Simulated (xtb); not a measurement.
GeI, charge +1, singlet, at a GFN2-xTB geometry of the parent state (a state made from the parent by changing its charge); xtb with GFN2-xTB.

Input for xtb:
```
$ xtb mol.xyz --gfn 2 --chrg 1 --uhf 0 --json

# file mol.xyz
2

Ge    -0.00000000    -0.00000000    -1.58877700
I      0.00000000     0.00000000     0.95926159
```

It wrote (shortened):

```
   ID    Z sym.   atoms
    1   32 Ge     1
    2   53 I      2

           -------------------------------------------------
          |                Calculation Setup                |
           -------------------------------------------------

           -------------------------------------------------
          |                 G F N 2 - x T B                 |
           -------------------------------------------------

          ...................................................
          :                      SETUP                      :
          :.................................................:
          :  # basis functions                  20          :
          :  # atomic orbitals                  18          :
          :  # shells                            6          :
          :  # electrons                        10          :
          :  max. iterations                   250          :
          :  Hamiltonian                  GFN2-xTB          :
          :  restarted?                      false          :
          :  GBSA solvation                  false          :
          :  PC potential                    false          :
          :  electronic temp.          300.0000000     K    :
          :  accuracy                    1.0000000          :
          :  -> integral cutoff          0.2500000E+02      :
          :  -> integral neglect         0.1000000E-07      :
          :  -> SCF convergence          0.1000000E-05 Eh   :
          :  -> wf. convergence          0.1000000E-03 e    :
          :  Broyden damping             0.4000000          :
          :  net charge                          1          :
          :  unpaired electrons                  0          :
          ...................................................

 iter      E             dE          RMSdq      gap      omega  full diag
   1     -5.1431189 -0.514312E+01  0.544E+01    1.88       0.0  T
   2     -5.0335802  0.109539E+00  0.189E+01    5.56       1.0  T
   3     -4.8601448  0.173435E+00  0.416E+01    1.61       1.0  T
   4     -5.2440597 -0.383915E+00  0.797E+00    4.19       1.0  T
   5     -5.2888359 -0.447762E-01  0.612E+00    3.72       1.0  T
   6     -5.3282429 -0.394070E-01  0.394E+00    3.06       1.0  T
   7     -5.3147215  0.135214E-01  0.359E+00    2.48       1.0  T
   8     -5.3254789 -0.107573E-01  0.233E+00    2.64       1.0  T
   9     -5.3313677 -0.588883E-02  0.258E-01    2.86       1.0  T
  10     -5.3314683 -0.100599E-03  0.643E-02    2.90       1.1  T
  11     -5.3314683  0.173675E-07  0.317E-02    2.90       2.2  T
  12     -5.3314684 -0.146109E-06  0.451E-03    2.90      15.7  T
  13     -5.3314684 -0.107725E-08  0.115E-03    2.90      61.4  T
  14     -5.3314684 -0.670592E-09  0.659E-04    2.90     107.3  T
  15     -5.3314684 -0.137386E-09  0.104E-04    2.90     677.4  T

   *** convergence criteria satisfied after 15 iterations ***

         :::::::::::::::::::::::::::::::::::::::::::::::::::::
         ::                     SUMMARY                     ::
         :::::::::::::::::::::::::::::::::::::::::::::::::::::
         :: total energy              -5.327255239928 Eh    ::
         :: gradient norm              0.043157944285 Eh/a0 ::
         :: HOMO-LUMO gap              2.895373764741 eV    ::
         ::.................................................::
         :: SCC energy                -5.331468412319 Eh    ::
         :: -> isotropic ES            0.092947147454 Eh    ::
         :: -> anisotropic ES         -0.002535049995 Eh    ::
         :: -> anisotropic XC         -0.010138426438 Eh    ::
         :: -> dispersion             -0.001046827755 Eh    ::
         :: repulsion energy           0.004213172390 Eh    ::
         :: add. restraining           0.000000000000 Eh    ::
         :: total charge               1.000000000000 e     ::
         :::::::::::::::::::::::::::::::::::::::::::::::::::::

           -------------------------------------------------
          |                Property Printout                |
           -------------------------------------------------

    * Orbital Energies and Occupations

         #    Occupation            Energy/Eh            Energy/eV
      -------------------------------------------------------------
         1        2.0000           -1.0122366             -27.5444
         2        2.0000           -0.9919895             -26.9934
         3        2.0000           -0.7055415             -19.1988
         4        2.0000           -0.6891067             -18.7515
         5        2.0000           -0.6891067             -18.7515 (HOMO)
         6                         -0.5827036             -15.8562 (LUMO)
         7                         -0.5827036             -15.8562
         8                         -0.4972058             -13.5297
         9                         -0.3924535             -10.6792
        10                         -0.3924535             -10.6792
        11                         -0.3231519              -8.7934
        12                         -0.3231519              -8.7934
        13                         -0.2526236              -6.8742
        14                         -0.2526236              -6.8742
        15                         -0.2191219              -5.9626
        16                         -0.1305316              -3.5519
       ...                                ...                  ...
        18                          0.6275540              17.0766
      -------------------------------------------------------------
                  HL-Gap            0.1064030 Eh            2.8954 eV
             Fermi-level           -0.6359052 Eh          -17.3039 eV

     #   Z          covCN         q      C6AA      α(0)
     1  32 Ge       0.876     0.700   266.077    34.890
     2  53 I        0.876     0.300   350.564    32.322

 Mol. C6AA /au·bohr⁶  :       1215.286326
 Mol. C8AA /au·bohr⁸  :     111766.517677
 Mol. α(0) /au        :         67.212363

Wiberg/Mayer (AO) data.
largest (>0.10) Wiberg bond orders for each atom

 ---------------------------------------------------------------------------
     #   Z sym  total        # sym  WBO       # sym  WBO       # sym  WBO
 ---------------------------------------------------------------------------
     1  32 Ge   1.928 --     2 I    1.928
     2  53 I    1.928 --     1 Ge   1.928
 ---------------------------------------------------------------------------

Topologies differ in total number of bonds
Writing topology from bond orders to xtbtopo.mol

molecular dipole:
                 x           y           z       tot (Debye)
 q only:        0.000       0.000      -1.556
   full:        0.000       0.000      -4.277      10.872
molecular quadrupole (traceless):
                xx          xy          yy          xz          yz          zz
 q only:       -3.647       0.000      -3.647       0.000       0.000       7.293
  q+dip:       -5.321       0.000      -5.321      -0.000       0.000      10.642
   full:       -2.852      -0.000      -2.852      -0.000       0.000       5.704

           -------------------------------------------------
          | TOTAL ENERGY               -5.327255239928 Eh   |
          | GRADIENT NORM               0.043157944285 Eh/α |
          | HOMO-LUMO GAP               2.895373764741 eV   |
           -------------------------------------------------

normal termination of xtb
```
